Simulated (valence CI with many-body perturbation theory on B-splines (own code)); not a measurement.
Hyperfine factors and g values of Cm⁸¹⁺

Computed by relativistic CI+MBPT: five valence electrons over a frozen Dirac-Fock core [Ne], a basis of 11 s, 11 p, 10 d, 8 f, 5 g, 2 h functions for each j, with the one-electron correlation potential Σ1 (screened to all orders), the two-electron term Σ2, the three-electron term Σ3, Breit, model QED; selected single and double excitations, second order for the rest, scaled by the run's own slope (own B-spline code, finite nucleus).

No measured spectrum was set against this ion. As an estimate, large intervals hold to a few tenths of a per cent, small ones and those within an open d or f shell to about a per cent. Among the levels kept, up to 3400 cm⁻¹ of a level comes from second order outside the variational space, and about a tenth of that is noise between levels of different J, which matters for small intervals.

A/g_I is the dipole constant over the nuclear g factor μ/I (μ in nuclear magnetons, uniformly magnetised nucleus), B/Q the quadrupole constant per barn. Both hold the static response of the core; the bare values leave it out. Large factors of s and p1/2 electrons are usually good to 5 to 10 %; those of open d and f shells near neutrality can be off by tens of per cent, and small factors of p3/2, d and f electrons come from cancelling terms and can be off by a factor of two or in sign, in half-filled shells by more. B is blank for J = 1/2, where it vanishes, and for nearly pure S terms. Energies count from the lowest level.

Levels are named by their leading jj configuration (3d3/2^4 stands for four electrons in 3d with j = 3/2), which in mixed levels can hold well under half, so a name can repeat and another be missing. Letters in brackets count levels of one name in rising energy.

```tsv
Level	E (eV)	g	A/g_I (MHz)	A/g_I bare	B/Q (MHz/b)	B/Q bare
(3s^2 3p1/2^2 3p3/2) J=3/2	0.0	1.317	532000	528000	1140000	1130000
(3s^2 3p1/2^2 3d3/2) J=3/2	322.3	0.771	288000	298000	206000	211000
(3s^2 3p1/2^2 3d5/2) J=5/2	611.9	1.180	109000	115000	188000	192000
(3s^2 3p1/2 3p3/2^2) J=3/2	1269.7	1.445	-1040000	-1010000	39800	39300
(3s^2 3p1/2 3p3/2^2) J=5/2	1284.6	1.174	2110000	2080000	-1560	-1530
(3s^2 3p1/2 3p3/2^2) J=1/2	1306.7	0.630	8400000	8280000		
(3s 3p1/2^2 3p3/2^2) J=5/2	1540.8	1.429	4740000	4660000	125000	124000
(3s^2 3p1/2 3p3/2 3d3/2) J=3/2 [a]	1572.3	1.101	-2360000	-2310000	-120000	-118000
(3s 3p1/2^2 3p3/2^2) J=1/2	1582.1	1.709	1.86e+07	1.83e+07		
(3s^2 3p1/2 3p3/2 3d3/2) J=5/2 [a]	1586.3	0.955	1570000	1560000	-79600	-75600
(3s^2 3p1/2 3p3/2 3d3/2) J=1/2 [a]	1592.7	0.452	3580000	3540000		
(3s^2 3p1/2 3p3/2 3d3/2) J=3/2 [b]	1595.1	0.923	1480000	1460000	-575000	-571000
(3s^2 3p1/2 3p3/2 3d3/2) J=7/2	1602.3	0.994	1550000	1540000	1320000	1320000
(3s^2 3p1/2 3p3/2 3d3/2) J=5/2 [b]	1647.8	1.129	-73500	-63200	1200000	1190000
(3s^2 3p1/2 3p3/2 3d3/2) J=1/2 [b]	1667.4	1.659	6760000	6650000		
(3s^2 3p1/2 3p3/2 3d3/2) J=3/2 [c]	1673.0	1.190	-1190000	-1160000	50100	47500
(3s^2 3p1/2 3p3/2 3d5/2) J=7/2 [a]	1856.6	1.292	-632000	-615000	1230000	1230000
(3s 3p1/2^2 3p3/2 3d3/2) J=5/2 [a]	1858.4	1.224	3880000	3820000	351000	346000
(3s 3p1/2^2 3p3/2 3d3/2) J=3/2 [a]	1860.8	1.197	1330000	1320000	50000	46100
(3s 3p1/2^2 3p3/2 3d3/2) J=1/2 [a]	1865.2	2.245	1.16e+07	1.14e+07		
(3s^2 3p1/2 3p3/2 3d5/2) J=9/2	1873.3	1.164	1170000	1160000	1320000	1310000
(3s 3p1/2^2 3p3/2 3d3/2) J=7/2	1874.4	1.197	3590000	3540000	1310000	1300000
(3s^2 3p1/2 3p3/2 3d5/2) J=3/2 [a]	1876.1	1.305	-1490000	-1460000	-445000	-439000
(3s^2 3p1/2 3p3/2 3d5/2) J=5/2 [a]	1880.8	1.092	1620000	1600000	-817000	-806000
(3s 3p1/2^2 3p3/2 3d3/2) J=3/2 [b]	1896.1	1.009	2380000	2350000	-544000	-538000
(3s^2 3p1/2 3d3/2^2) J=5/2	1902.2	0.811	-78800	-64400	436000	434000
(3s^2 3p1/2 3p3/2 3d5/2) J=5/2 [b]	1902.8	1.284	-674000	-657000	-35000	-32600
(3s^2 3p1/2 3p3/2 3d5/2) J=7/2 [b]	1908.1	1.125	1400000	1380000	-98100	-93900
(3s 3p1/2^2 3p3/2 3d3/2) J=1/2 [b]	1915.1	0.539	4300000	4240000		
(3s^2 3p1/2 3p3/2 3d5/2) J=3/2 [b]	1920.6	0.928	2630000	2600000	108000	108000
(3s^2 3p1/2 3p3/2 3d5/2) J=1/2	1924.4	1.216	-2800000	-2740000		
(3s 3p1/2^2 3p3/2 3d3/2) J=5/2 [b]	1938.6	0.847	179000	188000	432000	432000
(3s^2 3p1/2 3d3/2^2) J=1/2	1995.1	0.627	8190000	8070000		
(3s^2 3p1/2 3d3/2^2) J=3/2	2002.6	0.803	-1300000	-1270000	-101000	-99300
(3s 3p1/2^2 3p3/2 3d5/2) J=9/2	2126.9	1.317	2780000	2740000	1310000	1300000
(3s 3p1/2^2 3p3/2 3d5/2) J=5/2	2152.1	1.347	4270000	4200000	-629000	-622000
(3s 3p1/2^2 3p3/2 3d5/2) J=7/2 [a]	2161.4	1.261	1800000	1780000	545000	543000
(3s 3p1/2^2 3p3/2 3d5/2) J=3/2 [a]	2167.5	1.105	-2780000	-2720000	-630000	-624000
(3s 3p1/2^2 3p3/2 3d5/2) J=7/2 [b]	2180.6	1.161	-489000	-470000	539000	538000
(3s 3p1/2^2 3d3/2^2) J=3/2	2191.6	0.494	-4220000	-4130000	4210	4500
```

The run behind this took 2.4 min (wall time) on one thread of Arm Neoverse V1. The host was shared with other jobs.
